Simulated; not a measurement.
Reactions of `CBO[SiH2]F`.

Computed with an electronic-structure code on PBE0-D4/def2-TZVP structures; ΔE is electronic, products minus reactants. CBS: MP2 limit from def2 TZ/QZ plus the TZ coupled-cluster correction, frozen cores. This one scheme is used for every species. For Ge outer-core shells are correlated without core-valence functions, which leaves a few kJ/mol of doubt a bond. Scalar relativity is left out up to krypton. Each species was taken in one conformer, which may not be the lowest.

(1) Order these by ΔE at CCSD(T)/CBS, lowest first. (Best estimate.)
A. `CBO[SiH2]F` + `C#COCC` → `C#CO[SiH2]F` + `CBOCC`
B. `CBO[SiH2]F` → `FCOB[SiH3]`
C. `CBO[SiH2]F` + CH₄ → `C[SiH2]F` + `CBO`
D. `CBO[SiH2]F` → `OB([SiH3])CF`
E. `CBO[SiH2]F` + H–F → `CBF` + `O[SiH2]F`
F. `CBO[SiH2]F` → `OBC(F)[SiH3]`
G. `CBO[SiH2]F` → `CBO` + `F[SiH]`
H. `CBO[SiH2]F` + `S=[CH][GeH3]` → `CBC=S` + `F[SiH2][O][GeH3]`

Largest T1 diagnostic: 0.019, for `CBC=S`.

## Answers

(1) E (-0.10 eV), A (+0.11 eV), H (+0.69 eV), C (+1.08 eV), G (+3.20 eV), F (+3.67 eV), D (+3.76 eV), B (+4.37 eV).

Wall times of runs on species here: PBE0-D4/def2-TZVP vibrational analysis (13 runs), 1.2 s to 5 min each. They ran on 2 to 4 threads of various AMD EPYC, Arm Neoverse and Intel Xeon processors (where recorded). Some shared hosts; development build.
